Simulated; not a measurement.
**Ligand exchange: GeH2(CH3)2 + SnCl4 → GeH2(CH3)Cl + Sn(CH3)Cl3**

Species: GeH2(CH3)2, singlet; SnCl4 `[Cl][Sn]([Cl])([Cl])[Cl]`, singlet; GeH2(CH3)Cl, singlet; Sn(CH3)Cl3 (methyltin trichloride), singlet. The partners trade CH3 for Cl: Ge–CH3 and Sn–Cl bonds give way to Ge–Cl and Sn–CH3.

Shapes, held fixed at every level: PBE0-D4/def2-TZVP. Programs: an electronic-structure code. Electronic energies: no zero-point or thermal term.

```tsv
level	kind	ΔE (kJ/mol)	less CCSD(T)/def2-TZVPP	core time (sum over the molecules)
PBE-D4/def2-TZVPP	GGA	-22.1	+2.1	32 s
r2SCAN-D4/def2-TZVPP	meta-GGA	-22.8	+1.4	65 s
B3LYP-D4/def2-TZVPP	global hybrid	-23.1	+1.1	77 s
BHLYP-D4/def2-TZVPP	global hybrid	-24.0	+0.2	56 s
B2PLYP/def2-TZVPP	double hybrid	-24.5	-0.3	86 s
MP2/def2-TZVPP	perturbation theory	-26.0	-1.8	–
CCSD(T)/def2-TZVPP	coupled cluster or CI	-24.2	0.0	13 min
```

The highest level, CCSD(T)/def2-TZVPP, gives ΔE = -24.2 kJ/mol; the levels span -26.0 to -22.1. The column of differences is taken from that level and isn't an error. No measured value is set beside it here. For atoms past krypton def2 sets carry core potentials with scalar relativity. Relativity is left out for Ge unless named. Correlated rows may include outer-core shells of Ge, Sn, which these sets cover unevenly. Core time is wall time times threads, on shared x86 and Arm servers, and rough.

Time and hardware: 27 timed runs behind this (inputs of 5 to 11 atoms) needed 1.6 s to 4.2 min of wall time each (median 6 s), on 2 to 4 threads of Arm Neoverse V2 or Intel Xeon Platinum 8488C (where recorded), plus one NVIDIA H100 GPU for one of the runs. Some hosts and some GPUs were shared with other jobs. The program was a development build.
